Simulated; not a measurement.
Cost and result up the ladder for Co(trop)3 (C21H15CoO6) (43 atoms). Total charge 0; singlet. Geometry: r2SCAN-D4/def2-SVP.

| atom | x (Å) | y (Å) | z (Å) |
| --- | --- | --- | --- |
| Co1 | 0.001 | -0.006 | -0.002 |
| O2 | 0.908 | -1.545 | 0.579 |
| C3 | 1.834 | -1.280 | 1.431 |
| C4 | 2.601 | -2.343 | 1.958 |
| C5 | 3.646 | -2.327 | 2.878 |
| C6 | 4.237 | -1.249 | 3.547 |
| C7 | 3.895 | 0.102 | 3.432 |
| C8 | 2.915 | 0.713 | 2.654 |
| C9 | 1.981 | 0.150 | 1.756 |
| O10 | 1.160 | 0.928 | 1.144 |
| H11 | 2.298 | -3.316 | 1.558 |
| H12 | 4.065 | -3.313 | 3.111 |
| H13 | 5.055 | -1.490 | 4.232 |
| H14 | 4.486 | 0.791 | 4.047 |
| H15 | 2.825 | 1.802 | 2.724 |
| O16 | -1.171 | -1.002 | -1.079 |
| C17 | -2.230 | -1.369 | -0.449 |
| C18 | -3.207 | -2.125 | -1.135 |
| C19 | -4.422 | -2.639 | -0.690 |
| C20 | -5.026 | -2.551 | 0.569 |
| C21 | -4.522 | -1.905 | 1.703 |
| C22 | -3.331 | -1.204 | 1.875 |
| C23 | -2.287 | -0.939 | 0.960 |
| O24 | -1.272 | -0.257 | 1.356 |
| H25 | -2.931 | -2.318 | -2.176 |
| H26 | -4.988 | -3.195 | -1.446 |
| H27 | -5.998 | -3.042 | 0.679 |
| H28 | -5.156 | -1.954 | 2.595 |
| H29 | -3.139 | -0.775 | 2.864 |
| O30 | 1.204 | 0.269 | -1.418 |
| C31 | 0.940 | 1.333 | -2.090 |
| C32 | 1.766 | 1.673 | -3.185 |
| C33 | 1.698 | 2.751 | -4.063 |
| C34 | 0.787 | 3.812 | -4.112 |
| C35 | -0.298 | 4.031 | -3.256 |
| C36 | -0.744 | 3.282 | -2.170 |
| C37 | -0.234 | 2.087 | -1.614 |
| O38 | -0.822 | 1.576 | -0.592 |
| H39 | 2.577 | 0.952 | -3.337 |
| H40 | 2.480 | 2.766 | -4.831 |
| H41 | 0.939 | 4.550 | -4.905 |
| H42 | -0.892 | 4.927 | -3.468 |
| H43 | -1.628 | 3.647 | -1.636 |

The program on 4 threads of AMD EPYC 7R13 on a shared host and a share (37 GiB) of an NVIDIA H100 80GB HBM3. Times are rough, and most runs start from the orbitals of an earlier one. No level here is sound enough to serve as a yardstick. Binding counts from free atoms at the same level (Co quartet, O triplet, C triplet, H doublet; other spins of the atoms weren't run), without zero-point energy or a counterpoise term.

Single mean-field runs in def2-SVP, def2-TZVP are fitted with def2-universal-jkfit.

Run but left out: MP2/def2-SVP (restricted singlet, unstable towards broken spin symmetry).

```json
{"level": "CAM-B3LYP-D4/def2-TZVP", "functions": "972", "binding energy per atom (eV)": "5.16", "remarks": "restricted SCF unstable in HF"}
{"level": "PBE-D4/def2-TZVP (with forces)", "functions": "972", "binding energy per atom (eV)": "5.42", "remarks": "restricted SCF unstable in HF"}
{"level": "ωB97M-V/def2-TZVP", "functions": "972", "binding energy per atom (eV)": "5.15", "remarks": "restricted SCF unstable in HF"}
{"level": "PBE0-D4/def2-TZVP (with forces)", "functions": "972", "binding energy per atom (eV)": "5.23", "remarks": "restricted SCF unstable in HF"}
{"level": "r2SCAN-D4/def2-TZVP", "functions": "972", "binding energy per atom (eV)": "5.23", "remarks": "restricted SCF unstable in HF"}
{"level": "PBE-D4/def2-SVP", "functions": "484", "binding energy per atom (eV)": "5.54", "remarks": "–"}
{"level": "PBE0-D4/def2-SVP", "functions": "484", "binding energy per atom (eV)": "5.33", "remarks": "restricted SCF unstable in HF"}
```

(1) Estimate how long each takes.

Answers

(1) PBE-D4/def2-SVP 4.5 s; PBE0-D4/def2-SVP 7.5 s; PBE-D4/def2-TZVP (with forces) 9 s; r2SCAN-D4/def2-TZVP 9.5 s; PBE0-D4/def2-TZVP (with forces) 11 s; CAM-B3LYP-D4/def2-TZVP 11 s; ωB97M-V/def2-TZVP 12 s. On shared hardware such times vary by a factor of up to 3.
